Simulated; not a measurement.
Fr22+, 65 electrons, occupied as [Kr] 4d10 4f14 5s2 5p3 (the NIST ground configuration).

Method: scalar-relativistic Kohn-Sham, BLYP, spin-polarised, spherical densities, finite nucleus; open shells are filled with parallel spins first (spin-orbit coupling, left out, can overturn this in heavy ions); Fermi nuclear charge, rms radius 5.6951 fm; computed with a radial shooting solver on a logarithmic mesh with Libxc functionals.

Energy parts (eV):
part                       energy
total                  -654812.82
kinetic                 753941.58
electron-nucleus      -1609909.57
Hartree                 212287.60
exchange-correlation    -11132.42

Orbitals (lengths in bohr, moments of r in powers of bohr; r(90%) holds 90 % of the orbital's charge):
[
 {"orbital": "1s up", "occ.": "1", "eigenvalue (eV)": "-101857.8", "<1/r>": "111.3", "r(90%)": "0.0273"},
 {"orbital": "1s down", "occ.": "1", "eigenvalue (eV)": "-101857.0", "<1/r>": "111.3", "r(90%)": "0.0273"},
 {"orbital": "2s up", "occ.": "1", "eigenvalue (eV)": "-19071.73", "<1/r>": "26.21", "r(90%)": "0.0969"},
 {"orbital": "2s down", "occ.": "1", "eigenvalue (eV)": "-19071.31", "<1/r>": "26.21", "r(90%)": "0.0969"},
 {"orbital": "2p up", "occ.": "3", "eigenvalue (eV)": "-16213.43", "<1/r>": "22.51", "r(90%)": "0.0934"},
 {"orbital": "2p down", "occ.": "3", "eigenvalue (eV)": "-16212.78", "<1/r>": "22.51", "r(90%)": "0.0934"},
 {"orbital": "3s up", "occ.": "1", "eigenvalue (eV)": "-5094.606", "<1/r>": "9.707", "r(90%)": "0.235"},
 {"orbital": "3s down", "occ.": "1", "eigenvalue (eV)": "-5094.097", "<1/r>": "9.706", "r(90%)": "0.235"},
 {"orbital": "3p up", "occ.": "3", "eigenvalue (eV)": "-4288.245", "<1/r>": "8.649", "r(90%)": "0.244"},
 {"orbital": "3p down", "occ.": "3", "eigenvalue (eV)": "-4287.674", "<1/r>": "8.649", "r(90%)": "0.244"},
 {"orbital": "3d up", "occ.": "5", "eigenvalue (eV)": "-3527.570", "<1/r>": "8.076", "r(90%)": "0.229"},
 {"orbital": "3d down", "occ.": "5", "eigenvalue (eV)": "-3527.010", "<1/r>": "8.076", "r(90%)": "0.229"},
 {"orbital": "4s up", "occ.": "1", "eigenvalue (eV)": "-1615.256", "<1/r>": "4.230", "r(90%)": "0.499"},
 {"orbital": "4s down", "occ.": "1", "eigenvalue (eV)": "-1614.295", "<1/r>": "4.230", "r(90%)": "0.498"},
 {"orbital": "4p up", "occ.": "3", "eigenvalue (eV)": "-1349.624", "<1/r>": "3.774", "r(90%)": "0.538"},
 {"orbital": "4p down", "occ.": "3", "eigenvalue (eV)": "-1348.587", "<1/r>": "3.776", "r(90%)": "0.537"},
 {"orbital": "4d up", "occ.": "5", "eigenvalue (eV)": "-1061.826", "<1/r>": "3.418", "r(90%)": "0.572"},
 {"orbital": "4d down", "occ.": "5", "eigenvalue (eV)": "-1060.624", "<1/r>": "3.421", "r(90%)": "0.571"},
 {"orbital": "4f up", "occ.": "7", "eigenvalue (eV)": "-749.5631", "<1/r>": "3.083", "r(90%)": "0.598"},
 {"orbital": "4f down", "occ.": "7", "eigenvalue (eV)": "-748.1914", "<1/r>": "3.090", "r(90%)": "0.595"},
 {"orbital": "5s up", "occ.": "1", "eigenvalue (eV)": "-692.2940", "<1/r>": "1.998", "r(90%)": "0.977"},
 {"orbital": "5s down", "occ.": "1", "eigenvalue (eV)": "-686.3439", "<1/r>": "2.005", "r(90%)": "0.976"},
 {"orbital": "5p up", "occ.": "3", "eigenvalue (eV)": "-601.9670", "<1/r>": "1.800", "r(90%)": "1.06"},
 {"orbital": "5p down", "occ.": "0", "eigenvalue (eV)": "-595.7238", "<1/r>": "1.801", "r(90%)": "1.07"}
]

The highest occupied level is 5p up at -601.97 eV. The electron density at the nucleus is 4.462e+06 e/bohr^3 (large components only). For comparison, the ionisation energy in NIST's Atomic Spectra Database is 620 eV (theoretical). In exact Kohn-Sham theory the highest level is minus the ionisation energy, but local and semilocal functionals leave it too shallow, through self-interaction and a potential that decays too fast; potentials with the right tail come closer.

Cost: the run behind this needed 0.27 s (wall time) on one thread (processor not recorded).
